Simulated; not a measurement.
C2H5ClOSSi can be A, `C[SiH](Cl)OC=S`, or B, `OC[Si]1(Cl)CS1`.

Isolated molecules relaxed with PBE0-D4/def2-TZVP; ΔE leaves out vibrations. CCSD(T)/CBS adds triple-zeta CCSD(T) − MP2 to the extrapolated MP2 energy (def2 sets, frozen cores). Functionals use def2-TZVPP. B3LYP here is the variant with VWN-RPA as its local correlation; programs differ in this. Each species was taken in one conformer, which may not be the lowest.

A:

Z-matrix (Å, degrees):
```
C
Si 1 1.839
H 1 1.093 2 110.0
H 1 1.092 2 110.5 3 -119.9
H 1 1.092 2 110.4 3 119.9
Cl 2 2.051 1 111.4 3 177.6
O 2 1.667 1 106.7 3 59.0
H 2 1.478 1 114.5 3 -60.9
C 7 1.330 2 129.4 1 160.2
S 9 1.607 7 124.1 2 171.2
H 9 1.094 7 113.9 2 -9.5
```

B:

Z-matrix (Å, degrees):
```
C
Si 1 1.875
O 1 1.410 2 110.3
H 1 1.094 2 109.7 3 -118.5
H 1 1.099 2 109.6 3 124.6
C 2 1.826 1 120.6 3 31.7
Cl 2 2.038 1 112.3 3 -177.8
S 2 2.080 1 115.1 3 -33.7
H 3 0.965 1 108.1 2 43.7
H 6 1.086 2 120.5 1 2.7
H 6 1.086 2 120.0 1 154.5
```

(1) Which isomer does CCSD(T)/CBS put lower? Give the gap. (Estimate.)

(2) Give E(B) − E(A) in kcal/mol with PBE-D4, CCSD(T)/def2-TZVPP, MP2/def2-TZVPP, B3LYP, PBE0-D4, B3LYP-D4, CCSD/def2-TZVPP. (Best estimate.)

Largest T1 diagnostic: 0.014.

## Answers

(1) The calculation gave: A, by 21.4 kcal/mol.

(2) The program gave: PBE-D4 17.6, CCSD(T)/def2-TZVPP 22.6, MP2/def2-TZVPP 21.1, B3LYP 25.7, PBE0-D4 17.0, B3LYP-D4 24.4, CCSD/def2-TZVPP 22.9. None reverses the order clearly.

From PBE to PBE0 (25 % exact exchange), in def2-TZVPP and without D4, E(B) − E(A) moves by −0.8 kcal/mol. The D4 term adds −1.3 kcal/mol with B3LYP and −0.7 kcal/mol with PBE0; it sums over pairs of atoms, weighted by their polarisabilities, and B3LYP, whose exchange is more repulsive, gets the larger term.

Wall-clock times of runs on species here (11 atoms): PBE-D4/def2-TZVPP single point (2 runs), 2.5 to 29 s each; PBE0-D4/def2-TZVPP single point (2 runs), 3.6 to 31 s each; B3LYP-D4/def2-TZVPP single point (2 runs), 5.5 to 47 s each; PBE0-D4/def2-TZVP relaxation (2 runs), 73 s to 4.9 min each; CCSD(T)/def2-TZVPP single point (2 runs), 3 to 9.1 min each. They ran on 4 threads of Intel Xeon Platinum 8488C or Intel Xeon at 2.5 GHz. The hosts were shared, and the program was a development build.
